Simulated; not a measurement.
# Molecular dynamics of Si$_{20}$BH$_{8}$Cl$_{3}$

The input (input.yaml):

```yaml
accuracy: low
crystal:
  lattice:
    - [7.67918, 0.0, 0.0]
    - [0.0, 7.67918, 0.0]
    - [0.0, 0.0, 19.2555]
  atoms:
    - { symbol: H, position: [0.409392, 0.0, 0.0519332] }
    - { symbol: H, position: [0.090608, 0.0, 0.0519332] }
    - { symbol: H, position: [0.909392, 0.0, 0.0519332] }
    - { symbol: H, position: [0.590608, 0.0, 0.0519332] }
    - { symbol: H, position: [0.409392, 0.5, 0.0519332] }
    - { symbol: H, position: [0.090608, 0.5, 0.0519332] }
    - { symbol: H, position: [0.909392, 0.5, 0.0519332] }
    - { symbol: H, position: [0.590608, 0.5, 0.0519332] }
    - { symbol: Si, position: [0.25, 0.0, 0.0968814] }
    - { symbol: Si, position: [0.75, 0.0, 0.0968814] }
    - { symbol: Si, position: [0.25, 0.5, 0.0968814] }
    - { symbol: Si, position: [0.75, 0.5, 0.0968814] }
    - { symbol: Si, position: [0.25, 0.25, 0.1673807] }
    - { symbol: Si, position: [0.75, 0.25, 0.1673807] }
    - { symbol: Si, position: [0.25, 0.75, 0.1673807] }
    - { symbol: Si, position: [0.75, 0.75, 0.1673807] }
    - { symbol: Si, position: [0.0, 0.25, 0.2378801] }
    - { symbol: Si, position: [0.5, 0.25, 0.2378801] }
    - { symbol: Si, position: [0.0, 0.75, 0.2378801] }
    - { symbol: Si, position: [0.5, 0.75, 0.2378801] }
    - { symbol: Si, position: [0.0, 0.0, 0.3083794] }
    - { symbol: Si, position: [0.5, 0.0, 0.3083794] }
    - { symbol: Si, position: [0.0, 0.5, 0.3083794] }
    - { symbol: Si, position: [0.5, 0.5, 0.3083794] }
    - { symbol: Si, position: [0.25, 0.0969069, 0.3768014] }
    - { symbol: Si, position: [0.75, 0.0969069, 0.3768014] }
    - { symbol: Si, position: [0.25, 0.4030931, 0.3581055] }
    - { symbol: Si, position: [0.75, 0.4030931, 0.3581055] }
    - { symbol: B, position: [-0.0090085, 0.0921305, 0.6347897] }
    - { symbol: Cl, position: [-0.2238146, 0.0200204, 0.6483442] }
    - { symbol: Cl, position: [0.1608419, -0.0578365, 0.6483442] }
    - { symbol: Cl, position: [0.0359472, 0.3142077, 0.6483442] }
basis:
  ecutwfc: 250.0
kpoints:
  mp_grid: { grid: [1, 1, 1] }
hamiltonian:
  xc: lda
  pseudopotentials: { kind: paw, paw: { folder: soft_1 } }
scf:
  occupations: { method: fermi_dirac, width: 0.05 }
  lower_state_search: "off"
  max_iter: 63
md:
  timestep: 0.5
  n_steps: 200
  ensemble: nve
  initial_velocities: zero
  seed: 500826
  initial_site_velocities:
    - { site: 28, velocity: [0.0, 0.0, -0.004058] }
    - { site: 29, velocity: [0.0, 0.0, -0.004058] }
    - { site: 30, velocity: [0.0, 0.0, -0.004058] }
    - { site: 31, velocity: [0.0, 0.0, -0.004058] }
  constraints: [{ sites: [0, 1, 2, 3, 4, 5, 6, 7, 8, 9, 10, 11] }]
```

Command:

```bash
$ dft run input.yaml --threads 1 --pin off --max-ram 3072MiB --backend cpu --events-out ev --progress --plain --runs-dir out
```

It starts from an unrelaxed structure (largest force component 1.95 eV/Å).

Output, in part (step lines):

```
md step     0: t =     0.00 fs  T =    38.7 K  F+E_penalty+E_count = -15565.50333598 eV  E_kin = 0.099980 eV  conserved = -15565.40335621 eV  (17 SCF iters)
md step     1: t =     0.50 fs  T =    39.1 K  F+E_penalty+E_count = -15565.50437756 eV  E_kin = 0.101021 eV  conserved = -15565.40335656 eV  (6 SCF iters)
md step     2: t =     1.00 fs  T =    40.2 K  F+E_penalty+E_count = -15565.50731559 eV  E_kin = 0.103958 eV  conserved = -15565.40335746 eV  (7 SCF iters)
md step     3: t =     1.50 fs  T =    42.1 K  F+E_penalty+E_count = -15565.51213509 eV  E_kin = 0.108776 eV  conserved = -15565.40335895 eV  (7 SCF iters)
md step     4: t =     2.00 fs  T =    44.7 K  F+E_penalty+E_count = -15565.51881138 eV  E_kin = 0.115450 eV  conserved = -15565.40336108 eV  (8 SCF iters)
md step     5: t =     2.50 fs  T =    47.9 K  F+E_penalty+E_count = -15565.52731026 eV  E_kin = 0.123946 eV  conserved = -15565.40336382 eV  (3 SCF iters)
md step     6: t =     3.00 fs  T =    51.9 K  F+E_penalty+E_count = -15565.53758832 eV  E_kin = 0.134221 eV  conserved = -15565.40336709 eV  (2 SCF iters)
md step     7: t =     3.50 fs  T =    56.6 K  F+E_penalty+E_count = -15565.54959333 eV  E_kin = 0.146222 eV  conserved = -15565.40337086 eV  (3 SCF iters)
[... lines left out ...]
```

The steps, from the saved trajectory:

```csv
time (fs),T (K),potential energy less start (eV),conserved less start (meV/atom)
0,39,0.000,0.00
3,52,-0.034,0.00
6,89,-0.130,0.00
9,143,-0.270,0.00
12,205,-0.431,0.00
15,266,-0.588,-0.01
18,317,-0.721,-0.01
21,354,-0.817,-0.01
24,376,-0.872,-0.01
27,384,-0.892,-0.01
30,382,-0.888,0.00
33,376,-0.873,0.00
36,372,-0.861,0.00
39,372,-0.863,0.00
42,380,-0.883,0.00
45,395,-0.921,0.00
48,415,-0.973,0.00
51,438,-1.033,0.00
54,462,-1.094,0.00
57,484,-1.150,0.00
60,501,-1.195,0.00
63,512,-1.224,0.00
66,519,-1.242,0.00
69,525,-1.257,0.00
72,533,-1.279,0.00
75,547,-1.314,0.00
78,565,-1.360,0.00
81,585,-1.412,0.00
84,605,-1.465,0.00
87,625,-1.515,0.00
90,644,-1.566,0.00
93,664,-1.617,0.00
96,683,-1.666,0.00
99,698,-1.704,-0.01
```

The run went to its last step. The conserved energy stayed within 0.006 meV per atom of its start (net change -0.0052 meV per atom), so the integration is sound. A run of 0.1 ps of so small a system gives no equilibrium averages. The plane-wave cutoff is below what these datasets need, so energies and pressures aren't converged. Limits of this set-up: coarse k mesh, slab without dipole correction, no dispersion correction for a molecule that may bind weakly, PAW files made for another functional, low accuracy level.

Mean squared displacements from the first frame to the last: H 0.00 Å², Si 0.16 Å², B 0.00 Å², Cl 0.21 Å².

Last frame:

```xyz
32
Lattice="7.6792 0.0000 0.0000 0.0000 7.6792 0.0000 0.0000 0.0000 19.2555" Properties=species:S:1:pos:R:3
H 3.144 0.000 1.000
H 0.696 0.000 1.000
H 6.983 0.000 1.000
H 4.535 0.000 1.000
H 3.144 3.840 1.000
H 0.696 3.840 1.000
H 6.983 3.840 1.000
H 4.535 3.840 1.000
Si 1.920 0.000 1.865
Si 5.759 0.000 1.865
Si 1.920 3.840 1.865
Si 5.759 3.840 1.865
Si 1.920 1.957 3.074
Si 5.759 1.957 3.075
Si 1.920 5.748 3.303
Si 5.759 5.748 3.303
Si 0.000 1.974 4.288
Si 3.839 1.974 4.289
Si 0.000 5.701 4.522
Si 3.840 5.701 4.523
Si -0.001 0.064 5.591
Si 3.841 0.064 5.593
Si 0.000 3.894 5.822
Si 3.840 3.894 5.823
Si 1.919 0.638 6.737
Si 5.760 0.638 6.743
Si 1.920 2.799 5.925
Si 5.759 2.797 5.924
B -0.065 0.705 12.162
Cl -1.697 0.172 12.024
Cl 1.219 -0.433 12.028
Cl 0.270 2.389 12.028
```

Time of the run: 3.7 min on 1 thread of Arm Neoverse V2, with other jobs on the host, peak memory 0.46 GiB.
